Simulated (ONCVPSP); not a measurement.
## Pseudopotential generation for polonium: ONCV, PBE, fully relativistic.

ONCVPSP 4.0.1 was run on this input:

```
# ATOM AND REFERENCE CONFIGURATION
# atsym  z   nc   nv     iexc    psfile
  Po 84.00   10    5        4      upf
#
#   n    l    f
    1    0    2.00
    2    0    2.00
    2    1    6.00
    3    0    2.00
    3    1    6.00
    3    2   10.00
    4    0    2.00
    4    1    6.00
    4    2   10.00
    4    3   14.00
    5    0    2.00
    5    1    6.00
    5    2   10.00
    6    0    1.75
    6    1    4.25
#
# PSEUDOPOTENTIAL AND OPTIMIZATION
# lmax
    2
#
#   l,   rc,      ep,       ncon, nbas, qcut
    0    1.40    0.00    4    8    9.20
    1    1.55    0.00    4    7    8.30
    2    1.20    0.00    5    9    9.00
#
# LOCAL POTENTIAL
# lloc, lpopt,  rc(5),   dvloc0
    4    5    1.10    2.00
#
# VANDERBILT-KLEINMAN-BYLANDER PROJECTORs
# l, nproj, debl
    0    2    3.30
    1    3    3.20
    2    2    4.00
#
# MODEL CORE CHARGE
# icmod, fcfact, rcfact
    3    4.75    1.60
#
# LOG DERIVATIVE ANALYSIS
# epsh1, epsh2, depsh
   -8.00    5.00    0.04
#
# OUTPUT GRID
# rlmax, drl
    6.00    0.01
#
# TEST CONFIGURATIONS
# ncnf
    4
# nvcnf
#   n    l    f
    5
    5    0    2.00
    5    1    6.00
    5    2   10.00
    6    0    2.00
    6    1    4.00
#
    5
    5    0    2.00
    5    1    6.00
    5    2   10.00
    6    0    2.00
    6    1    3.00
#
    5
    5    0    2.00
    5    1    6.00
    5    2   10.00
    6    0    2.00
    6    1    2.00
#
    5
    5    0    2.00
    5    1    6.00
    5    2   10.00
    6    0    2.00
    6    1    0.00
#
```

Command:

```bash
oncvpspr.x < Po.dat > Po.out
```

The program printed (shortened: citation, most of the input echo, consistency checks and plot data are left out):

```
ONCVPSP  (Optimized Norm-Conservinng Vanderbilt PSeudopotential)
relativistic version 4.0.1

#   n    l    f        energy (Ha)
    1    0    2.00    -3.4219042D+03
    2    0    2.00    -6.1700745D+02
    2    1    6.00    -5.0267979D+02    -5.9297420D+02
    3    0    2.00    -1.4973065D+02
    3    1    6.00    -1.1859596D+02    -1.3888350D+02
    3    2   10.00    -9.6648644D+01    -1.0093107D+02
    4    0    2.00    -3.4828348D+01
    4    1    6.00    -2.5060928D+01    -3.0093875D+01
    4    2   10.00    -1.6450053D+01    -1.7388820D+01
    4    3   14.00    -6.2534504D+00    -6.4730964D+00
    5    0    2.00    -6.3077052D+00
    5    1    6.00    -3.6456878D+00    -4.6428479D+00
    5    2   10.00    -1.1773853D+00    -1.3039593D+00
    6    0    1.75    -6.2653585D-01
    6    1    4.25    -1.8881644D-01    -2.7911591D-01

Reference configufation results
  iterations    22
  all-electron total energy (Ha)   -2.22476480D+04

Begin loop to  construct optimized pseudo wave functions
and semi-local pseudopoentials for all angular momenta

Calculating optimized projector #   1

 for l=   0

    Fraction of norm inside rc  0.976636
    Optimizing pswf for qcut=   9.19 a_B^-1,  ecut=  42.23 Ha
    Residual kinetic energy error=  3.73D-06 Ha

    Energy error per electron        Cutoff
         Ha          eV             Ha
         0.01000     0.27211       24.82
         0.00100     0.02721       31.47
         0.00010     0.00272       36.39
         0.00001     0.00027       40.16

Calculating optimized projector #   2

 for l=   0

    Fraction of norm inside rc  0.143323
    Optimizing pswf for qcut=   9.19 a_B^-1,  ecut=  42.23 Ha
    Residual kinetic energy error=  1.49D-05 Ha

    Energy error per electron        Cutoff
         Ha          eV             Ha
         0.01000     0.27211       24.49
         0.00100     0.02721       32.39
         0.00010     0.00272       37.92
         0.00001     0.00027       44.92

   Wellstate for l =  1  n =  8 kap= -2
     eigenvalue =   3.0112
     asymptotic potential =   3.5112
     half-point radius =  3.5666

Calculating optimized projector #   1

 for l=   1

    Fraction of norm inside rc  0.957684
    Optimizing pswf for qcut=   8.30 a_B^-1,  ecut=  34.46 Ha
    Residual kinetic energy error=  3.02D-06 Ha

    Energy error per electron        Cutoff
         Ha          eV             Ha
         0.01000     0.27211       15.31
         0.00100     0.02721       18.45
         0.00010     0.00272       21.61
         0.00001     0.00027       30.74

Calculating optimized projector #   2

 for l=   1

    Fraction of norm inside rc  0.061876
    Optimizing pswf for qcut=   8.30 a_B^-1,  ecut=  34.46 Ha
    Residual kinetic energy error=  1.32D-05 Ha

    Energy error per electron        Cutoff
         Ha          eV             Ha
         0.01000     0.27211       12.28
         0.00100     0.02721       16.11
         0.00010     0.00272       27.02
         0.00001     0.00027       35.86

Calculating optimized projector #   3

 for l=   1

    Fraction of norm inside rc  0.081288
    Optimizing pswf for qcut=   8.30 a_B^-1,  ecut=  34.46 Ha
    Residual kinetic energy error=  9.36D-05 Ha

    Energy error per electron        Cutoff
         Ha          eV             Ha
         0.01000     0.27211       14.04
         0.00100     0.02721       21.51
         0.00010     0.00272       34.17
         0.00001     0.00027       56.33

   Wellstate for l =  1  n =  8 kap=  1
     eigenvalue =   2.9209

Calculating optimized projector #   1

 for l=   1

    Fraction of norm inside rc  0.980537
    Optimizing pswf for qcut=   8.30 a_B^-1,  ecut=  34.46 Ha
    Residual kinetic energy error=  7.73D-07 Ha

    Energy error per electron        Cutoff
         Ha          eV             Ha
         0.01000     0.27211       19.63
         0.00100     0.02721       24.41
         0.00010     0.00272       28.35
         0.00001     0.00027       31.33

Calculating optimized projector #   2

 for l=   1

    Fraction of norm inside rc  0.110835
    Optimizing pswf for qcut=   8.30 a_B^-1,  ecut=  34.46 Ha
    Residual kinetic energy error=  9.68D-06 Ha

    Energy error per electron        Cutoff
         Ha          eV             Ha
         0.01000     0.27211       16.02
         0.00100     0.02721       20.51
         0.00010     0.00272       24.11
         0.00001     0.00027       33.95

Calculating optimized projector #   3

 for l=   1

    Fraction of norm inside rc  0.095777
    Optimizing pswf for qcut=   8.30 a_B^-1,  ecut=  34.46 Ha
    Residual kinetic energy error=  5.78D-05 Ha

    Energy error per electron        Cutoff
         Ha          eV             Ha
         0.01000     0.27211       17.29
         0.00100     0.02721       21.56
         0.00010     0.00272       29.72
         0.00001     0.00027       56.59

   Wellstate for l =  2  n =  7 kap= -3
     eigenvalue =   2.8226
     asymptotic potential =   3.3226
     half-point radius =  2.9884

Calculating optimized projector #   1

 for l=   2

    Fraction of norm inside rc  0.563319
    Optimizing pswf for qcut=   8.99 a_B^-1,  ecut=  40.44 Ha
    Residual kinetic energy error=  4.65D-04 Ha

    Energy error per electron        Cutoff
         Ha          eV             Ha
         0.01000     0.27211       21.42
         0.00100     0.02721       27.42
         0.00010     0.00272      120.79
         0.00001     0.00027      200.33

Calculating optimized projector #   2

 for l=   2

    Fraction of norm inside rc  0.061276
    Optimizing pswf for qcut=   8.99 a_B^-1,  ecut=  40.44 Ha
    Residual kinetic energy error=  1.71D-04 Ha

    Energy error per electron        Cutoff
         Ha          eV             Ha
         0.01000     0.27211       20.84
         0.00100     0.02721       26.21
         0.00010     0.00272       66.37
         0.00001     0.00027      244.19

   Wellstate for l =  2  n =  7 kap=  2
     eigenvalue =   2.6960

Calculating optimized projector #   1

 for l=   2

    Fraction of norm inside rc  0.600271
    Optimizing pswf for qcut=   8.99 a_B^-1,  ecut=  40.44 Ha
    Residual kinetic energy error=  4.47D-04 Ha

    Energy error per electron        Cutoff
         Ha          eV             Ha
         0.01000     0.27211       22.73
         0.00100     0.02721       28.21
         0.00010     0.00272      146.48
         0.00001     0.00027      202.55

Calculating optimized projector #   2

 for l=   2

    Fraction of norm inside rc  0.060566
    Optimizing pswf for qcut=   8.99 a_B^-1,  ecut=  40.44 Ha
    Residual kinetic energy error=  1.31D-04 Ha

    Energy error per electron        Cutoff
         Ha          eV             Ha
         0.01000     0.27211       22.09
         0.00100     0.02721       27.60
         0.00010     0.00272       45.02
         0.00001     0.00027      229.41

Construct Vanderbilt / Kleinmman-Bylander projectors

B matrix Hermiticity error, ll=  0  kap= -1
   1   2    1.7025D-03

  Orthonormal projector coefficients  1.6116E+01  2.2274E+00

B matrix Hermiticity error, ll=  1  kap= -2
   1   2    5.9626D-04
   1   3    1.1464D-03
   2   3   -1.9695D-04

  Orthonormal projector coefficients  1.4333E+01  4.0596E+00  8.7734E-01

B matrix Hermiticity error, ll=  1  kap=  1
   1   2    9.5118D-04
   1   3    1.4754D-03
   2   3   -2.5595D-04

  Orthonormal projector coefficients  1.2002E+01  3.0600E+00  6.5070E-01

B matrix Hermiticity error, ll=  2  kap= -3
   1   2   -7.4516D-04

  Orthonormal projector coefficients  6.5636E+00  1.2784E+00

B matrix Hermiticity error, ll=  2  kap=  2
   1   2   -7.9475D-04

  Orthonormal projector coefficients  6.1251E+00  1.0723E+00

 Orthonormal scalar projector coefficients, l =  1
  1.3501E+01  3.7448E+00  8.1499E-01  2.1773E-02  7.2374E-04  6.8694E-04

 Orthonormal spin-orbit projector coefficients, l =  1
  2.1956E+00  6.3575E-01 -5.4042E-01  9.6238E-02 -1.1530E-02 -4.2631E-03

 Orthonormal scalar projector coefficients, l =  2
  6.3671E+00  1.1859E+00  2.9923E-02  1.2156E-03

 Orthonormal spin-orbit projector coefficients, l =  2
  4.0115E-01 -2.4253E-01  1.1060E-01 -1.1345E-02

Model core correction analysis
  based on d2Exc/dn_idn_j

d2excae - all-electron derivatives

   -2.621143D-02   -2.214912D-02   -1.375129D-02   -2.304684D-03
   -1.272597D-03
   -2.214917D-02   -2.087335D-02   -1.546021D-02   -2.838978D-03
   -1.298754D-03
   -1.375133D-02   -1.546023D-02   -1.565791D-02   -6.558658D-03
   -2.854593D-03
   -2.304684D-03   -2.838948D-03   -6.558552D-03   -1.685460D-02
   -1.249075D-02
   -1.272606D-03   -1.298752D-03   -2.854558D-03   -1.249072D-02
   -1.423058D-02

d2excps - pseudofunction derivatives with no core correction

   -4.973753D-02   -3.759060D-02   -2.080043D-02   -5.109588D-03
   -2.413693D-03
   -3.759203D-02   -3.343896D-02   -2.278329D-02   -4.863495D-03
   -2.196844D-03
   -2.080074D-02   -2.278340D-02   -2.274851D-02   -8.911648D-03
   -3.802792D-03
   -5.110114D-03   -4.863433D-03   -8.911348D-03   -2.273966D-02
   -1.681607D-02
   -2.413900D-03   -2.196855D-03   -3.802650D-03   -1.681574D-02
   -1.953027D-02

rms 2nd derivative error    7.965847E-03

rmatch, rhocmatch    0.6807   35.8175

Teter function model core charge with specified parameters

d2excps - pseudofunction derivatives with core correction

   -2.451024D-02   -2.157837D-02   -1.428049D-02   -2.491152D-03
   -1.223327D-03
   -2.157837D-02   -2.107111D-02   -1.691017D-02   -3.478348D-03
   -1.384195D-03
   -1.428047D-02   -1.691013D-02   -1.910980D-02   -8.512517D-03
   -3.520789D-03
   -2.491112D-03   -3.478249D-03   -8.512245D-03   -2.227032D-02
   -1.664471D-02
   -1.223323D-03   -1.384169D-03   -3.520649D-03   -1.664437D-02
   -1.944491D-02

rms 2nd derivative error    2.197460E-03

Pseudoatom total energy -241.665347

Diagnostic tests using Vanderbilt-Kleinman-Bylander pseudopotentials
  relativistic with J = L +/- 1/2 projectors

   l  kap   rcore       rmatch      e in        delta e    norm test   slope test

   0  -1   1.4038311   1.4464544  -6.3077052   0.0000152   1.0003757   1.0003419
   0  -1   1.4038311   1.4464544  -0.6265358   0.0000131   1.0000835   1.0000607

   1  -2   1.5541056   1.6012916  -3.6456878   0.0000052   1.0002998   1.0002973
   1   1   1.5541056   1.6012916  -4.6428479   0.0000132   1.0003565   1.0003318
   1  -2   1.5541056   1.6012916  -0.1888164   0.0000064   1.0000603   1.0000447
   1   1   1.5541056   1.6012916  -0.2791159   0.0000218   1.0000790   1.0000617
   1  -2   1.5541056   1.6012916   3.0111836   0.0001065   1.0004302   1.0004302
   1   1   1.5541056   1.6012916   2.9221166   0.0000794   1.0004287   1.0004287

   2  -3   1.2016206   1.2381044  -1.1773853  -0.0000340   1.0001945   1.0002898
   2   2   1.2016206   1.2381044  -1.3039593   0.0000484   1.0002168   1.0001974
   2  -3   1.2016206   1.2381044   2.8226147   0.0000497   1.0006929   1.0006929
   2   2   1.2016206   1.2381044   2.7965112   0.0000695   1.0007046   1.0007046

Diagnostic tests using Vanderbilt-Kleinman-Bylander pseudopotentials
  relativistic with scalar and spin-orbit non-local projectors

   l  kap   rcore       rmatch      e in        delta e    norm test   slope test

   0  -1   1.4038311   1.4464544  -6.3077052   0.0000152   1.0003757   1.0003419
   0  -1   1.4038311   1.4464544  -0.6265358   0.0000131   1.0000835   1.0000607

   1  -2   1.5541056   1.6012916  -3.6456878  -0.0001549   1.0002589   1.0002252
   1   1   1.5541056   1.6012916  -4.6428479  -0.0001066   1.0002974   1.0002557
   1  -2   1.5541056   1.6012916  -0.1888164   0.0000023   1.0000420   1.0000521
   1   1   1.5541056   1.6012916  -0.2791159   0.0000026   1.0000358   1.0001201
   1  -2   1.5541056   1.6012916   3.0111836  -0.0000948   1.0004480   1.0004480
   1   1   1.5541056   1.6012916   2.9221166  -0.0001823   1.0004390   1.0004390

   2  -3   1.2016206   1.2381044  -1.1773853  -0.0001466   1.0001943   1.0001509
   2   2   1.2016206   1.2381044  -1.3039593  -0.0000709   1.0002190   1.0000808
   2  -3   1.2016206   1.2381044   2.8226147  -0.0001217   1.0006812   1.0006812
   2   2   1.2016206   1.2381044   2.7965112  -0.0000876   1.0006906   1.0006906

Ghost test for J = L + 1/2

 Testing for bound ghosts
   n   l    E NL Schr. Eq   E Basis Diag.   E Cutoff

   1   0       -6.307690       -6.307690    134.75
   2   0       -0.626523       -0.606614    134.75

   2   1       -3.645683       -3.645682    126.67
   3   1       -0.188810       -0.128147    126.67

   3   2       -1.177419       -1.175275    306.85

 Testing for highly-localized positive-energy ghosts
       l    <radius>/rc     E Basis Diag.   E Cutoff

       0        0.906956       10.287881    134.75  WARNING - GHOST(+)

Ghost test for J = L - 1/2

 Testing for bound ghosts
   n   l    E NL Schr. Eq   E Basis Diag.   E Cutoff

   1   0       -6.307690       -6.307690    134.75
   2   0       -0.626523       -0.606614    134.75

   2   1       -4.642835       -4.642834    126.67
   3   1       -0.279094       -0.246158    126.67

   3   2       -1.303911       -1.302436    306.85

 Testing for highly-localized positive-energy ghosts
       l    <radius>/rc     E Basis Diag.   E Cutoff

       0        0.906956       10.287881    134.75  WARNING - GHOST(+)

Test configuration 0

   n   l kap    f        eae           eps        diff
   1   0  -1  2.0000-3421.90417425
   2   0  -1  2.0000 -617.00745440
   2   1  -2  4.0000 -502.67978511
   2   1   1  2.0000 -592.97419686
   3   0  -1  2.0000 -149.73064608
   3   1  -2  4.0000 -118.59596239
   3   1   1  2.0000 -138.88350472
   3   2  -3  6.0000  -96.64864373
   3   2   2  4.0000 -100.93107111
   4   0  -1  2.0000  -34.82834785
   4   1  -2  4.0000  -25.06092771
   4   1   1  2.0000  -30.09387485
   4   2  -3  6.0000  -16.45005264
   4   2   2  4.0000  -17.38882037
   4   3  -4  8.0000   -6.25345038
   4   3   3  6.0000   -6.47309645
   5   0  -1  2.0000   -6.30770518   -6.30768996    1.52E-05
   5   1  -2  4.0000   -3.64568778   -3.64568259    5.19E-06
   5   1   1  2.0000   -4.64284794   -4.64283479    1.32E-05
   5   2  -3  6.0000   -1.17738531   -1.17741927   -3.40E-05
   5   2   2  4.0000   -1.30395932   -1.30391092    4.84E-05
   6   0  -1  1.7500   -0.62653585   -0.62652275    1.31E-05
   6   1  -2  2.8333   -0.18881644   -0.18881008    6.36E-06
   6   1   1  1.4167   -0.27911591   -0.27909414    2.18E-05

    Total energies and differences
      AE_ref= -2.22476480E+04  AE_tst= -2.22476480E+04  dif=  0.00E+00
      PS_ref= -2.41665347E+02  PS_tst= -2.41665347E+02  dif=  4.55E-13
      PSP excitation error= -4.55E-13

Test configuration 1

   n   l kap    f        eae           eps        diff
   1   0  -1  2.0000-3421.88805517
   2   0  -1  2.0000 -616.99177081
   2   1  -2  4.0000 -502.66413685
   2   1   1  2.0000 -592.95853092
   3   0  -1  2.0000 -149.71486516
   3   1  -2  4.0000 -118.58018550
   3   1   1  2.0000 -138.86773212
   3   2  -3  6.0000  -96.63288819
   3   2   2  4.0000 -100.91532031
   4   0  -1  2.0000  -34.81254350
   4   1  -2  4.0000  -25.04514629
   4   1   1  2.0000  -30.07807662
   4   2  -3  6.0000  -16.43429201
   4   2   2  4.0000  -17.37305369
   4   3  -4  8.0000   -6.23769622
   4   3   3  6.0000   -6.45733971
   5   0  -1  2.0000   -6.29211121   -6.29189861    2.13E-04
   5   1  -2  4.0000   -3.63030901   -3.63031314   -4.13E-06
   5   1   1  2.0000   -4.62731976   -4.62723085    8.89E-05
   5   2  -3  6.0000   -1.16311664   -1.16321978   -1.03E-04
   5   2   2  4.0000   -1.28949216   -1.28951220   -2.00E-05
   6   0  -1  2.0000   -0.61753079   -0.61747677    5.40E-05
   6   1  -2  2.6667   -0.18324327   -0.18323955    3.73E-06
   6   1   1  1.3333   -0.27215462   -0.27212138    3.32E-05

    Total energies and differences
      AE_ref= -2.22476480E+04  AE_tst= -2.22477495E+04  dif= -1.02E-01
      PS_ref= -2.41665347E+02  PS_tst= -2.41766876E+02  dif= -1.02E-01
      PSP excitation error= -5.26E-06

Test configuration 2

   n   l kap    f        eae           eps        diff
   1   0  -1  2.0000-3422.20714326
   2   0  -1  2.0000 -617.30968543
   2   1  -2  4.0000 -502.98209498
   2   1   1  2.0000 -593.27664321
   3   0  -1  2.0000 -150.03237858
   3   1  -2  4.0000 -118.89769385
   3   1   1  2.0000 -139.18528006
   3   2  -3  6.0000  -96.95037492
   3   2   2  4.0000 -101.23281853
   4   0  -1  2.0000  -35.12980565
   4   1  -2  4.0000  -25.36236293
   4   1   1  2.0000  -30.39533965
   4   2  -3  6.0000  -16.75146441
   4   2   2  4.0000  -17.69024391
   4   3  -4  8.0000   -6.55481387
   4   3   3  6.0000   -6.77446706
   5   0  -1  2.0000   -6.60849240   -6.60866552   -1.73E-04
   5   1  -2  4.0000   -3.94649531   -3.94664878   -1.53E-04
   5   1   1  2.0000   -4.94364296   -4.94381479   -1.72E-04
   5   2  -3  6.0000   -1.47774425   -1.47777914   -3.49E-05
   5   2   2  4.0000   -1.60447289   -1.60443792    3.50E-05
   6   0  -1  2.0000   -0.91426336   -0.91422669    3.67E-05
   6   1  -2  2.0000   -0.44884877   -0.44884803    7.40E-07
   6   1   1  1.0000   -0.55207723   -0.55204930    2.79E-05

    Total energies and differences
      AE_ref= -2.22476480E+04  AE_tst= -2.22474046E+04  dif=  2.43E-01
      PS_ref= -2.41665347E+02  PS_tst= -2.41421935E+02  dif=  2.43E-01
      PSP excitation error=  8.06E-06

Test configuration 3

   n   l kap    f        eae           eps        diff
   1   0  -1  2.0000-3422.57377771
   2   0  -1  2.0000 -617.67420522
   2   1  -2  4.0000 -503.34669345
   2   1   1  2.0000 -593.64152148
   3   0  -1  2.0000 -150.39611261
   3   1  -2  4.0000 -119.26141582
   3   1   1  2.0000 -139.54908121
   3   2  -3  6.0000  -97.31406993
   3   2   2  4.0000 -101.59653704
   4   0  -1  2.0000  -35.49300344
   4   1  -2  4.0000  -25.72546121
   4   1   1  2.0000  -30.75853860
   4   2  -3  6.0000  -17.11447540
   4   2   2  4.0000  -18.05329276
   4   3  -4  8.0000   -6.91771359
   4   3   3  6.0000   -7.13738759
   5   0  -1  2.0000   -6.96979161   -6.97074374   -9.52E-04
   5   1  -2  4.0000   -4.30723980   -4.30771726   -4.77E-04
   5   1   1  2.0000   -5.30476670   -5.30547339   -7.07E-04
   5   2  -3  6.0000   -1.83546750   -1.83540540    6.21E-05
   5   2   2  4.0000   -1.96282766   -1.96272079    1.07E-04
   6   0  -1  2.0000   -1.24513091   -1.24516555   -3.46E-05
   6   1  -2  1.3333   -0.74572743   -0.74576198   -3.46E-05
   6   1   1  0.6667   -0.86407481   -0.86409296   -1.81E-05

    Total energies and differences
      AE_ref= -2.22476480E+04  AE_tst= -2.22467726E+04  dif=  8.75E-01
      PS_ref= -2.41665347E+02  PS_tst= -2.40789941E+02  dif=  8.75E-01
      PSP excitation error=  3.01E-06

Test configuration 4

   n   l kap    f        eae           eps        diff
   1   0  -1  2.0000-3423.41852503
   2   0  -1  2.0000 -618.51143966
   2   1  -2  4.0000 -504.18419845
   2   1   1  2.0000 -594.48001998
   3   0  -1  2.0000 -151.23039576
   3   1  -2  4.0000 -120.09564581
   3   1   1  2.0000 -140.38361377
   3   2  -3  6.0000  -98.14823934
   3   2   2  4.0000 -102.43079731
   4   0  -1  2.0000  -36.32516169
   4   1  -2  4.0000  -26.55721944
   4   1   1  2.0000  -31.59069880
   4   2  -3  6.0000  -17.94590509
   4   2   2  4.0000  -18.88487138
   4   3  -4  8.0000   -7.74871917
   4   3   3  6.0000   -7.96847530
   5   0  -1  2.0000   -7.79442279   -7.79839555   -3.97E-03
   5   1  -2  4.0000   -5.12917893   -5.13100077   -1.82E-03
   5   1   1  2.0000   -6.12852643   -6.13134310   -2.82E-03
   5   2  -3  6.0000   -2.64604370   -2.64579032    2.53E-04
   5   2   2  4.0000   -2.77558722   -2.77538014    2.07E-04
   6   0  -1  2.0000   -1.97747723   -1.97798683   -5.10E-04
   6   1  -2  0.0000   -1.40587061   -1.40587061    0.00E+00
   6   1   1  0.0000   -1.55619242   -1.55619242    0.00E+00

    Total energies and differences
      AE_ref= -2.22476480E+04  AE_tst= -2.22445444E+04  dif=  3.10E+00
      PS_ref= -2.41665347E+02  PS_tst= -2.38561452E+02  dif=  3.10E+00
      PSP excitation error= -3.07E-04
```

The run took about 8.2 s on one core of a shared server CPU.
